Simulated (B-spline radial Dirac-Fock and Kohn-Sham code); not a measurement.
# Relativistic shifts of the levels of Rn²⁸⁺

System: radon as Rn²⁸⁺ in the configuration [Kr] 4d10 4f12.

Both columns are ΔSCF binding energies of the configuration average from a B-spline atomic structure program: non-relativistic Hartree-Fock with a point nucleus, and Dirac-Fock with a finite nucleus and the Coulomb interaction alone, averaged over the two j levels with weights 2j+1.

```
shell  Hartree-Fock (eV)  Dirac-Fock (eV)  shift (eV)  shift (%)
   1s            88655.0          99841.1   +11186.10     +12.62
   2s            15928.1          18986.1    +3057.92     +19.20
   2p            15375.8          16428.8    +1052.98      +6.85
   3s             4543.7           5332.3     +788.57     +17.36
   3p             4278.9           4587.6     +308.63      +7.21
   3d             3791.0           3778.4      -12.53      -0.33
   4s             1670.8           1893.9     +223.10     +13.35
   4p             1550.1           1639.1      +89.07      +5.75
   4d             1327.9           1330.9       +3.01      +0.23
   4f             1028.7           1013.2      -15.58      -1.51
```

Relativity binds 1s, 2s, 2p, 3s, 3p, 4s, 4p, 4d more strongly, among those listed most of all 2s in relative terms, and 3d, 4f more weakly, because the contracted s and p shells screen the nucleus better.

Values without a named source are computed, but for edge energies of neutral atoms, which are taken from tables.
